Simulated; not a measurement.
La5+, 52 electrons, occupied as [Kr] 4d10 5s2 5p(up 2, down 2) (spins set by hand, not the high-spin state). Method: scalar-relativistic Kohn-Sham, PBE, spin-polarised, spherical densities, finite nucleus; Fermi nuclear charge, rms radius 4.855 fm; computed with a radial shooting solver on a logarithmic mesh with Libxc functionals.

Local quantities along the radius. ELF = 1/(1 + alpha^2) is the electron localisation function; alpha = (tau - tau_W)/tau_unif compares the Pauli kinetic energy density with that of the uniform gas (summed over spins). tau is taken from the large components.

```
   r/bohr * ELF (the largest magnitude, 0.999, reaches the edge; | marks zero)
  0.00134 |                                                      *
 0.001759 |                                                      *
 0.002327 |                                                      *
 0.003055 |                                                      *
 0.004042 |                                                      *
 0.005305 |                                                      *
 0.007019 |                                                      *
 0.009213 |                                                      *
  0.01219 |                                                     *
    0.016 |                                                   *
    0.021 |                                           *
  0.02779 |                          *
  0.03648 |                 *
  0.04826 |                       *
  0.06335 |                                     *
  0.08382 |                                        *
     0.11 |                            *
   0.1456 |                 *
   0.1911 |                               *
   0.2528 |                                         *
   0.3318 |                           *
   0.4391 |           *
   0.5763 |                                    *
   0.7625 |                                       *
    1.001 |                   *
    1.324 |                   *
    1.738 |                                       *
      2.3 |                                   *
    3.019 |        *
    3.994 *
    5.243 *
```

On this mesh the ELF has minima near r = 0.036, 0.15, 0.44, 1.1 bohr, which separate the shells, and maxima near 0.073 (0.74), 0.25 (0.76), 0.66 (0.77), 2.0 (0.76).

Run time: the calculation behind this needed 0.27 s of wall time on one thread of Arm Neoverse N1. The host was shared with other jobs.
